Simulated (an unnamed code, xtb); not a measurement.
PBE against PBE0 for SnBr2, multiplicity 1. Each level is taken at its own relaxed geometries (xtb for GFN2-xTB; the unnamed code for the rest; where no basis is named, def2-TZVP with def2 ECPs; correlated levels with the program's default frozen cores; DFT functionals carry a dispersion term only where D3 is named).

The structure compared is the lowest at PBE0 among those that both levels reach and that pass the checks made (modes over 15 cm⁻¹, clear bonding, no singlet with degenerate open orbitals and, where defined, T1 under 0.022 for singlets or 0.03 for open shells and <S²> within 0.1 of the pure value). Its geometry at PBE:

```xyz
3

Sn     0.0401    -0.0121     1.0852
Br     1.0144     1.6684    -0.5624
Br    -1.0546    -1.6564    -0.5228
```
Charge 0, spin multiplicity 1.

```
quantity                               GFN2-xTB    PBE        PBE0    MP2
-------------------------------------  --------  -----  ----------  -----
mean Br–Sn bond (Å)                       2.545  2.547  (withheld)  2.499
highest mode (cm⁻¹)                         235    234  (withheld)    255
harmonic zero-point energy (kcal/mol)      0.77   0.76  (withheld)   0.84
```

Task: Estimate the withheld PBE0 values from the levels shown.

Result: 
- mean Br–Sn bond (Å), PBE0: 2.520
- highest mode (cm⁻¹), PBE0: 246
- harmonic zero-point energy (kcal/mol), PBE0: 0.80

PBE − PBE0: mean Br–Sn bond (Å) +0.028; highest mode (cm⁻¹) -12; harmonic zero-point energy (kcal/mol) -0.04.

The ab initio and DFT runs are restricted. MP2 started from a stationary point reached with PBE0/def2-TZVP with def2 ECPs. Only some starts were tried; other isomers or loose complexes may lie lower. Modes are matched by rank, not by symmetry. 

PBE0 is itself an approximate functional, so these are differences between two approximations. Differences are taken before rounding.
Bonds are judged by distance (1.2 times the sum of covalent radii, 1.32 for bridging hydrogen, 1.5 where pieces are held stiffly; atoms across a flat four-ring of two O, N, S or halogen bridges, and doubly bridged s-block atoms, are not joined).
